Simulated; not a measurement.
Ideal-gas functions of Cl2H2NY (`[NH2][Y]([Cl])[Cl]`) at 500 K and 1 bar, from a frequency run at PBE0-D4/def2-TZVP.

Molar mass 175.84 g/mol, point group C2v (symmetry number 2), electronic degeneracy 1, moments of inertia 150.797, 347.299, 498.096 u Å². Harmonic wavenumbers (cm⁻¹, unscaled): 44, 76, 105, 329, 339, 360, 451, 559, 598, 1547, 3532, 3619.

Use S(trans) = R[1.5 ln M + 2.5 ln T − 1.1517]; rotational temperatures θ = 24.2544 K / I; S(rot) = R[ln(√π/σ · √(T³/θAθBθC)) + 1.5]; for each mode x = 1.438777 ν̃/T, S = R[x/(eˣ − 1) − ln(1 − e⁻ˣ)] and H = RT x/(eˣ − 1); 1 cm⁻¹ = 0.0119627 kJ/mol; R = 8.31446 J/(mol·K).

Question: By hand: the entropy, in J/(mol·K).

Answer: Translation 184.1. Rotation: θ = 0.1608, 0.0698, 0.0487 K, giving 120.2. Vibration, mode by mode: 25.50, 20.97, 18.30, 9.07, 8.84, 8.38, 6.71, 5.20, 4.76, 0.53, 0.00, 0.00, in all 108.3. Electronic 0.0. Sum 412.6 J/(mol·K).

Question: By hand: H − E and G − E in kJ/mol, counted from the electronic energy.

Answer: Zero-point energy ½ × 11559 × 0.0119627 = 69.1; thermal vibration 24.0; translation, rotation and pV give 4 RT = 16.6. H − E = 109.7 kJ/mol, and G − E = 109.7 − 500 × 412.6/1000 = -96.6 kJ/mol.

Vibration gives 26 % of the entropy, 64.8 J/(mol·K) of it from the modes under 150 cm⁻¹: soft modes count most, and the harmonic formula is weakest for them. The sum counts one conformer and one mirror image; others add a mixing term.

Wall times of runs on this molecule (6 atoms): PBE0-D4/def2-TZVP relaxation, 21 s; PBE0-D4/def2-TZVP vibrational analysis, 61 s. They ran on 4 threads (processor not recorded). The program was a development build.
